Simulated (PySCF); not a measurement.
isopropylamine (C₃H₉N), singlet, at a GFN2-xTB geometry.

The PySCF input:
```python
from pyscf import gto, scf, dft

mol = gto.Mole()
mol.atom = '''
    C    -0.550747    1.208348    0.557764
    C    -0.020673    0.106768   -0.356475
    C     1.417966   -0.252719    0.005990
    N    -0.851409   -1.078139   -0.182948
    H     0.077072    2.092907    0.490693
    H    -0.559445    0.854269    1.584957
    H    -1.566069    1.481641    0.278042
    H    -0.035839    0.480381   -1.399895
    H     1.801680   -1.017713   -0.665842
    H     1.450773   -0.637602    1.021550
    H     2.057879    0.622864   -0.064471
    H    -0.530063   -1.829027   -0.784158
    H    -1.815395   -0.875126   -0.423915
'''
mol.basis = 'sto-3g'
mol.charge = 0
mol.spin = 0
mol.verbose = 4
mol.build()

mf = dft.RKS(mol)
mf.xc = 'revpbe'
mf.kernel()
```

Problem. What does this run give for the dipole moment, total energy, Mulliken (on the basis functions themselves) charges in atom order, number of basis functions, HOMO energy, HOMO-LUMO gap?

Solution. 
| Item | Result |
|---|---|
| dipole moment | 1.28 D |
| total energy | -172.2834 Eh |
| Mulliken (on the basis functions themselves) charges in atom order | C1 -0.23, C2 0.02, C3 -0.23, N4 -0.41, H5 0.08, H6 0.09, H7 0.07, H8 0.05, H9 0.07, H10 0.09, H11 0.08, H12 0.16, H13 0.16 |
| number of basis functions | 29 |
| HOMO energy | -1.76 eV |
| HOMO-LUMO gap | 10.16 eV |
